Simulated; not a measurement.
Reactions of C₄H₇Al, SMILES `C[C]1([AlH2])C=C1`.

Isolated molecules relaxed with PBE0-D4/def2-TZVP; ΔE leaves out vibrations. CBS: MP2 limit from def2 TZ/QZ plus the TZ coupled-cluster correction, frozen cores. This one scheme is used for every species, atoms too. Functionals use def2-TZVPP. No spin–orbit coupling; open shells (•) take unrestricted orbitals. Spin–orbit coupling would lower the free atoms: a little for Al, C. One conformer a species, not always the lowest. Close contacts that the SMILES don't draw, and that count in the energies: Al···Cl 2.52 Å in `C[SiH](Cl)[SiH2][AlH2]`.

```
                                                                             reaction  ωB97M-V (kJ/mol)  MP2/CBS(def2) (kJ/mol)
`C[C]1([AlH2])C=C1` + `OB([SiH3])O[SiH3]` → `[AlH2][B]([SiH3])O[SiH3]` + `CC1(O)C=C1`               213                     227
                                 `C[C]1([AlH2])C=C1` + HCl → `CC1(Cl)C=C1` + `[AlH3]`                16                      20
  `C[C]1([AlH2])C=C1` + `C[SiH](Cl)[SiH2]O` → `C[SiH](Cl)[SiH2][AlH2]` + `CC1(O)C=C1`                71                      89
                  `C[C]1([AlH2])C=C1` + `CC(C)(C)O` → `CC(C)(C)[O][AlH2]` + `CC1C=C1`              -155                    -154
                                      `C[C]1([AlH2])C=C1` + H₂ → `CC1C=C1` + `[AlH3]`               -35                     -23
                                            `C[C]1([AlH2])C=C1` → `CC1=[C]([AlH2])C1`               -77                     -76
                                `C[C]1([AlH2])C=C1` + `BS` → `B[S][AlH2]` + `CC1C=C1`              -119                    -122
                      `C[C]1([AlH2])C=C1` + `O[SiH3]` → `[AlH2][O][SiH3]` + `CC1C=C1`              -181                    -180
                                              `C[C]1([AlH2])C=C1` → Al• + 4 C• + 7 H•              4510                    4566
                    `C[C]1([AlH2])C=C1` + `O[SiH2]S` → `[AlH2][O][SiH2]S` + `CC1C=C1`              -179                    -179
```

Q: Give the CCSD(T)/CBS values in the same order. (Best estimate.)

A: The calculation gave: 212, 21, 76, -154, -31, -75, -121, -181, 4490, -180 kJ/mol.

Largest T1 diagnostic: 0.018, for Al•.

Wall-clock times of runs on species here (2 to 17 atoms): PBE0-D4/def2-TZVPP single point (20 runs), 0.05 to 11 s each on 2 to 4 threads, plus one NVIDIA H100 GPU for one of the runs; CCSD(T)/def2-TZVPP single point (20 runs), 0.1 s to 17 min each on 2 to 4 threads, plus one NVIDIA H100 GPU for one of the runs. They ran on various AMD EPYC, Arm Neoverse and Intel Xeon processors (where recorded). Some hosts and some GPUs were shared, so the times are rough. The program was a development build.
